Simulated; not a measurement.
Gas-phase electronic energies from the program, PBE0-D4/def2-TZVP geometries. CCSD(T)/CBS is the MP2 limit (def2-TZVPP, def2-QZVPP) plus CCSD(T) − MP2 in def2-TZVPP, frozen cores. DFT in def2-TZVPP. B3LYP here is the variant with VWN-RPA as its local correlation; programs differ in this. HSE06 is defined as in plane-wave codes. Scalar relativity is left out up to krypton.

Reaction (formal exchange of groups at the Al–C bond): `C[CH](F)[AlH2]` + `Cl[SiH2][ZnH]` → `[AlH2][SiH2][ZnH]` + `CC(F)Cl`

`C[CH](F)[AlH2]`:

Z-matrix (Å, degrees):
```
C
C 1 1.515
H 1 1.094 2 110.9
H 1 1.093 2 111.9 3 120.4
H 1 1.094 2 110.1 3 -119.4
F 2 1.410 1 108.5 3 -56.3
Al 2 1.991 1 114.8 3 -179.1
H 2 1.100 1 108.2 3 57.9
H 7 1.590 2 117.7 1 -66.8
H 7 1.584 2 120.9 1 112.4
```

`Cl[SiH2][ZnH]`:

```xyz
6

Cl    2.012    0.888   -0.742
Si    0.402    0.404    0.486
Zn   -1.128   -0.922   -0.774
H     0.977   -0.283    1.675
H    -0.155    1.697    0.972
H    -2.107   -1.784   -1.616
```

`[AlH2][SiH2][ZnH]`:

Cartesian coordinates in Å:
```
Al 0.497 1.768 0.012
Si -0.626 -0.316 -0.545
Zn 0.166 -2.140 0.757
H -0.045 2.687 1.191
H 1.846 2.183 -0.723
H -0.430 -0.657 -1.988
H -2.100 -0.197 -0.321
H 0.692 -3.327 1.617
```

`CC(F)Cl`:

Z-matrix (Å, degrees):
```
C
C 1 1.499
H 1 1.090 2 110.2
H 1 1.092 2 109.1 3 119.8
H 1 1.090 2 110.0 3 -120.4
F 2 1.363 1 110.1 3 -179.0
Cl 2 1.783 1 111.1 3 60.8
H 2 1.091 1 113.3 3 -58.2
```

```tsv
level	ΔE (kcal/mol)	difference from CCSD(T)/CBS
LDA (SPW92)	13.3	-6.1
PBE-D4	15.2	-4.2
revPBE-D4	15.6	-3.8
BLYP-D4	19.3	-0.1
r2SCAN-D4	17.3	-2.1
PBE0-D4	16.4	-3.0
B3LYP-D4	20.0	0.6
r2SCAN0-D4	18.0	-1.4
HSE06-D4	16.3	-3.1
BHLYP-D4	21.3	1.9
CAM-B3LYP-D4	20.9	1.5
ωB97X-V	19.5	0.1
ωB97M-V	21.2	1.8
B2PLYP	20.1	0.7
PBE-QIDH	18.1	-1.3
PBE	15.2	-4.2
BLYP	19.3	-0.1
r2SCAN	17.3	-2.1
PBE0	16.4	-3.0
B3LYP	20.0	0.6
r2SCANh	17.6	-1.8
r2SCAN0	18.0	-1.4
HSE06	16.3	-3.1
BHLYP	21.4	2.0
CAM-B3LYP	20.9	1.5
LC-ωPBE	19.4	0.0
RPA@PBE/def2-TZVPP	17.9	-1.5
HF/def2-SVP	21.3	1.9
MP2/def2-SVP	16.9	-2.5
CCSD/def2-SVP	16.3	-3.1
CCSD(T)/def2-SVP	15.4	-4.0
HF/def2-TZVPP	22.7	3.3
SCS-MP2/def2-TZVPP	20.6	1.2
CCSD/def2-TZVPP	19.0	-0.4
CCSD(T)/def2-TZVPP	18.0	-1.4
HF/def2-QZVPP	23.0	3.6
MP2/def2-QZVPP	21.0	1.6
HF/CBS(def2)	23.1	3.7
MP2/CBS(def2)	21.5	2.1
CCSD/CBS(def2)	20.5	1.1
CCSD(T)/CBS	19.4	0
```

Largest T1 diagnostic among the species: 0.015.

Leaving LDA and LC-ωPBE aside and taking each functional with its dispersion term where it has one, the values spread over 6.1 kcal/mol, from PBE-D4 to BHLYP-D4. LDA lies −2.0 kcal/mol from PBE without D4. From BLYP to BHLYP (50 % exact exchange), in def2-TZVPP and without D4, ΔE moves by +2.0 kcal/mol.

CCSD(T)/CBS has its own doubt, a few kJ/mol, so smaller differences from it don't rank the levels.

Wall-clock times of runs on species here (6 to 10 atoms): revPBE-D4/def2-TZVPP single point (4 runs), 1.7 to 2.4 s each; PBE0-D4/def2-TZVPP single point (4 runs), 2.1 to 3.3 s each; BHLYP-D4/def2-TZVPP single point (4 runs), 2.4 to 3.4 s each; r2SCAN0-D4/def2-TZVPP single point (4 runs), 3.3 to 6 s each; wB97M-V/def2-TZVPP single point (4 runs), 8.5 to 13 s each; PBE0-D4/def2-TZVP vibrational analysis (4 runs), 68 s to 2.4 min each. They ran on 2 to 4 threads of various AMD EPYC and Arm Neoverse processors (where recorded). Some hosts were shared, and the program was a development build.
